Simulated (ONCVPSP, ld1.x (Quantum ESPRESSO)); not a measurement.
## Pseudopotentials across the periodic table

Generated with ld1.x 7.5 (TM, RRKJ, ultrasoft, PAW), atompaw 4.2 or ONCVPSP 4.0.1. The cutoff is in Ry: for ld1.x and atompaw files where the sum of valence levels is converged to 10 mRy in a Bessel basis, for ONCV files where the hardest occupied wave has 1 mHa per electron of residual kinetic energy. The error is the largest all-electron minus pseudo excitation energy over each file’s own test configurations (ionisations up to +4, promotions, holes and added fractions of an electron), all of which were solved. The labels leave out finer settings (local radius, basis sizes, second energies), which also bear on the numbers. Spin-polarised tests are not counted. The rows are a selection from randomly drawn settings: files with unsolved tests, undetermined cutoffs or missed reference levels are left out.

| element | potential | cutoff (Ry) | largest error (meV) | bound ghosts |
| --- | --- | --- | --- | --- |
| Al | ONCV, PBE, scalar-relativistic, rc 2.20/2.75/2.85 (spd), local smoothed, core correction yes, reference 3s2 3p1, qcut 2.5/3.1/3.5, projectors 1/3/1 | 20 | +38 | none |
| Se | TM, PBEsol, scalar-relativistic, rc 1.30/1.85 (sp), local smoothed, core correction yes, reference 4s2 4p2 | 45 | -65 | none |
| Nb | ONCV, PBE, scalar-relativistic, rc 1.90/2.10/2.25 (spd), local smoothed, core correction yes, reference 4s2 4p6 4d3 5s2, qcut 6.2/8/7.1, projectors 2/3/3 | 31 | -11 | none |
| Mo | ONCV, PBE, scalar-relativistic, rc 1.55/1.30/2.55 (spd), local smoothed, core correction no, reference 4s2 4p6 4d5.5 5s0.5, qcut 6.3/5.2/6.3, projectors 3/1/2 | 189 | -162 | none |
| Eu | ONCV, PBE, scalar-relativistic, rc 2.05/1.75/3.70 (spd), local smoothed, core correction no, reference 5s2 5p6 5d1 6s1.5, qcut 6.4/4.7/4.5, projectors 2/3/2 | 66 | +7.0 | none |

Fill in the row for Po: ONCV, PBEsol, scalar-relativistic, rc 1.65/2.50 (sp), local s, core correction yes, reference 6s2 6p4, qcut 3.3/3.6, projectors 0/2.

cutoff 41 Ry, largest error -129 meV, bound ghosts: none.

Fill in the row for Cs: ONCV, LDA (Perdew-Wang 92), fully relativistic, rc 2.45/2.90/2.75 (spd), local smoothed, core correction yes, reference 5s2 5p6 6s1, qcut 5.1/5.7/3.8, projectors 3/1/2.

cutoff 17 Ry, largest error +12 meV, bound ghosts: none.

Fill in the row for Li: ONCV, PBEsol, scalar-relativistic, rc 1.15/0.90/1.25 (spd), local smoothed, core correction no, reference 1s2 2s1, qcut 10.6/7.7/6.7, projectors 2/2/2.

cutoff 76 Ry, largest error +920 meV, bound ghosts: none.

Time and hardware: 8 timed runs behind this took 1.7 to 6.2 s of wall time each (median 3.4 s), on one thread (processor not recorded).
